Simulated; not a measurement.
Species: Ir+. Configuration: [Xe] 4f14 5d7 6s1 (the NIST ground configuration).

All-electron calculation, scalar-relativistic Kohn-Sham, BLYP, spin-polarised, spherical densities, finite nucleus; open shells are filled with parallel spins first (spin-orbit coupling, left out, can overturn this in heavy ions); Fermi nuclear charge, rms radius 5.4032 fm. Program: a radial shooting solver on a logarithmic mesh with Libxc functionals.

Energy parts (hartree):
| part | energy |
|---|---|
| total | -17824.8005 |
| kinetic | 19808.8016 |
| electron-nucleus | -44199.5154 |
| Hartree | 6912.7399 |
| exchange-correlation | -346.8265 |

Orbitals (lengths in bohr, moments of r in powers of bohr):
orbital  occ.  eigenvalue (hartree)       <r^4>
1s up       1             -2797.211   4.811e-07
1s down     1             -2797.210   4.811e-07
2s up       1             -489.6122  0.00007124
2s down     1             -489.6051  0.00007124
2p up       3             -425.5327  0.00005700
2p down     3             -425.5269  0.00005699
3s up       1             -114.7360    0.002592
3s down     1             -114.7332    0.002592
3p up       3             -95.99042    0.002822
3p down     3             -95.98731    0.002822
3d up       5             -75.31769    0.002173
3d down     5             -75.31255    0.002172
4s up       1             -24.70052     0.05921
4s down     1             -24.69318     0.05921
4p up       3             -18.54986     0.07907
4p down     3             -18.54288     0.07902
4d up       5             -10.98741      0.1122
4d down     5             -10.97928      0.1119
4f up       7              -2.58369      0.2684
4f down     7              -2.57124      0.2621
5s up       1              -3.91923       1.694
5s down     1              -3.86854       1.668
5p up       3              -2.33564       3.252
5p down     3              -2.27227       3.203
5d up       5              -0.58741       20.17
5d down     2              -0.51324       22.54
6s up       1              -0.51955       99.49
6s down     0              -0.46614       117.6

The highest occupied level is 5d down at -13.966 eV. Spin moment in Bohr magnetons: 4. Summed over all electrons, <r^2> = 52.30 bohr^2, which gives a Langevin (diamagnetic) susceptibility term of -41.4 x 10^-6 cm^3/mol.

Time and hardware: the run behind this needed 0.4 s (wall time) on one thread (processor not recorded).
